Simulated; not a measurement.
A set of 12 reactions (substitution), with CCSD(T)/CBS values in kJ/mol:

| reaction | ΔE |
| --- | --- |
| `CC(C)CCCl` + `S[SiH2]BCl` → `CS[SiH2]BCl` + `CCCCCl` | 18.7 |
| `O[SiH2]/C=C/[SiH3]` + H₂Se → `O[SiH2]/C=C/[SeH]` + SiH₄ | 29.6 |
| `C/C=C/O` + HCl → `O/C=C\Cl` + CH₄ | 8.6 |
| `C#[C][Ga]([F])[Cl]` + `CC(O)O` → `C#COC(C)O` + `[F][GaH][Cl]` | 126.9 |
| `CS[CH2][ZnH]` + H₂S → `S[CH2][ZnH]` + CH₃SH | 11.6 |
| `CC(C)CCCl` + HCl → `CC(C)Cl` + `CCCl` | 11.5 |
| `B[CH2][Zn][CH3]` + `C=N` → `BCN=C` + `[CH3][ZnH]` | 100.1 |
| `CC[O][GeH]([F])[F]` + `[OH][SbH][SiH3]` → `CC[O][SbH][SiH3]` + `[OH][GeH]([F])[F]` | -9.0 |
| `CC[Si]SC` + H₂Se → `CC[SeH]` + `CS[SiH]` | 17.7 |
| `C/N=C\CN` + `C[SeH]` → `C/N=C\[Se]C` + CH₃NH₂ | -18.4 |
| `CS[CH2][ZnH]` + `C[O][Mg][OH]` → `C[O][Mg][O]C` + `S[CH2][ZnH]` | 57.0 |
| `FC[SiH2][AlH][Cl]` + `[CH3][AlH][SH]` → `[CH3][AlH][S]CF` + `[SiH3][AlH][Cl]` | 52.0 |

Computed with an electronic-structure code on PBE0-D4/def2-TZVP structures; ΔE is electronic, products minus reactants. CBS: MP2 limit from def2 TZ/QZ plus the TZ coupled-cluster correction, frozen cores. This one scheme is used for every species. Double bonds are as drawn, so ΔE can hold a change between cis and trans. DFT in def2-TZVPP. B3LYP here is the variant with VWN-RPA as its local correlation; programs differ in this. Elements past krypton have def2 core potentials. For Ga, Ge, Mg, Sb, Se outer-core shells are correlated without core-valence functions, which leaves a few kJ/mol of doubt a bond. Scalar relativity is left out up to krypton. Each species was taken in one conformer, which may not be the lowest. Close contacts that the SMILES don't draw, and that count in the energies: Al···F 2.02 Å in `FC[SiH2][AlH][Cl]`.

Question: Give the mean, mean absolute and largest difference (level minus CCSD(T)/CBS, kJ/mol) for: PBE-D4, r2SCAN-D4, B3LYP-D4, ωB97X-V, B2PLYP, r2SCAN, B3LYP, SCS-MP2/def2-TZVPP, CCSD/def2-TZVPP, MP2/def2-QZVPP, SCS-MP2/def2-QZVPP, HF/CBS(def2), MP2/CBS(def2), CCSD/CBS(def2). (Best estimate.)

Answer: Computed: 
| level | mean | mean absolute | largest |
| --- | --- | --- | --- |
| PBE-D4 | -7.3 | 7.4 | -30.1 |
| r2SCAN-D4 | -4.7 | 5.1 | -21.5 |
| B3LYP-D4 | -6.0 | 6.2 | -22.7 |
| ωB97X-V | -3.6 | 4.9 | -18.6 |
| B2PLYP | -5.0 | 5.0 | -11.4 |
| r2SCAN | -5.3 | 5.5 | -21.0 |
| B3LYP | -8.2 | 8.6 | -22.2 |
| SCS-MP2/def2-TZVPP | -1.7 | 2.6 | -6.3 |
| CCSD/def2-TZVPP | -0.1 | 3.2 | -7.7 |
| MP2/def2-QZVPP | 0.1 | 3.2 | -7.8 |
| SCS-MP2/def2-QZVPP | -1.6 | 2.0 | -4.7 |
| HF/CBS(def2) | -6.1 | 12.1 | -24.1 |
| MP2/CBS(def2) | 0.2 | 3.3 | 8.8 |
| CCSD/CBS(def2) | 0.0 | 1.9 | 5.2 |

The largest T1 diagnostic in the set is 0.016, for `CS[SiH]` (customary mark 0.02).

CCSD(T)/CBS is a level of theory with its own doubt, and the functionals carry their triple-zeta basis error, so these figures describe this set and don't rank the functionals.

Wall times of runs on species here (2 to 17 atoms): PBE-D4/def2-TZVPP single point (43 runs), 0.2 to 20 s each on 2 to 4 threads, plus one NVIDIA H100 GPU for 3 of the runs; r2SCAN-D4/def2-TZVPP single point (43 runs), 0.45 to 21 s each on 2 to 4 threads, plus one NVIDIA H100 GPU for 3 of the runs; MP2/def2-QZVPP single point (30 runs), 4.8 to 53 s each on 2 to 4 threads, plus one NVIDIA H100 GPU for 3 of the runs; PBE0-D4/def2-TZVP vibrational analysis (34 runs), 1.5 s to 6.3 min each on 2 to 4 threads, plus one NVIDIA H100 GPU for one of the runs. They ran on various AMD EPYC, Arm Neoverse and Intel Xeon processors (where recorded). Some hosts and some GPUs were shared with other jobs. The program was a development build.
